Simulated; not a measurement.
C₃H₈SSi (`CC(C)[Si]S`) at its PBE0-D4/def2-TZVP geometry, where that method's forces vanish. The species carries charge 0 and has multiplicity 1.

```json
{"atom": "C1", "x (Å)": "0.0678", "y (Å)": "0.9766", "z (Å)": "-0.8420"}
{"atom": "C2", "x (Å)": "0.0778", "y (Å)": "-0.1359", "z (Å)": "0.2105"}
{"atom": "C3", "x (Å)": "-0.4738", "y (Å)": "0.3644", "z (Å)": "1.5413"}
{"atom": "Si4", "x (Å)": "-1.0198", "y (Å)": "-1.5489", "z (Å)": "-0.4817"}
{"atom": "S5", "x (Å)": "0.3963", "y (Å)": "-2.6002", "z (Å)": "-1.6856"}
{"atom": "H6", "x (Å)": "0.5562", "y (Å)": "0.6724", "z (Å)": "-1.7706"}
{"atom": "H7", "x (Å)": "-0.9538", "y (Å)": "1.2860", "z (Å)": "-1.0919"}
{"atom": "H8", "x (Å)": "0.5837", "y (Å)": "1.8661", "z (Å)": "-0.4653"}
{"atom": "H9", "x (Å)": "1.1067", "y (Å)": "-0.4858", "z (Å)": "0.3510"}
{"atom": "H10", "x (Å)": "-0.4462", "y (Å)": "-0.4078", "z (Å)": "2.3145"}
{"atom": "H11", "x (Å)": "-1.5146", "y (Å)": "0.6893", "z (Å)": "1.4419"}
{"atom": "H12", "x (Å)": "0.1018", "y (Å)": "1.2210", "z (Å)": "1.9078"}
{"atom": "H13", "x (Å)": "1.5178", "y (Å)": "-1.8973", "z (Å)": "-1.4299"}
```

Q: For each bond, give half the difference of the two atoms' forces along it (eV/Å; positive pushes the atoms apart) under PBE-D4, r2SCAN-D4, B3LYP-D4, ωB97M-V in def2-TZVPP. (Estimate.)

A: The calculation gave: 
| bond | length (Å) | PBE-D4 | r2SCAN-D4 | B3LYP-D4 | ωB97M-V |
| --- | --- | --- | --- | --- | --- |
| C1–C2 | 1.531 | 0.01 | 0.13 | 0.17 | 0.18 |
| C1–H6 | 1.092 | 0.09 | -0.04 | -0.08 | -0.06 |
| C1–H7 | 1.096 | 0.10 | -0.03 | -0.06 | -0.06 |
| C1–H8 | 1.095 | 0.13 | -0.03 | -0.09 | -0.10 |
| C2–C3 | 1.525 | 0.00 | 0.10 | 0.16 | 0.18 |
| C2–Si4 | 1.919 | 0.12 | 0.01 | 0.05 | -0.10 |
| C2–H9 | 1.096 | 0.10 | -0.04 | -0.11 | -0.12 |
| C3–H10 | 1.093 | 0.09 | -0.03 | -0.07 | -0.06 |
| C3–H11 | 1.095 | 0.11 | -0.03 | -0.06 | -0.06 |
| C3–H12 | 1.095 | 0.12 | -0.04 | -0.08 | -0.09 |
| Si4–S5 | 2.135 | 0.18 | 0.04 | 0.18 | 0.07 |
| S5–H13 | 1.348 | 0.27 | 0.04 | -0.03 | -0.12 |

B3LYP here is the variant with VWN-RPA as its local correlation; programs differ in this.

Program: an electronic-structure code.

Wall-clock times of runs on this molecule (13 atoms): PBE-D4/def2-TZVPP single point, 3.5 s; PBE0-D4/def2-TZVPP single point, 4.2 s; r2SCAN-D4/def2-TZVPP single point, 7 s; B97M-V/def2-TZVPP single point, 12 s; PBE0-D4/def2-TZVP relaxation, 44 s; PBE0-D4/def2-TZVP vibrational analysis, 3.8 min. They ran on 4 threads (processor not recorded). The program was a development build.
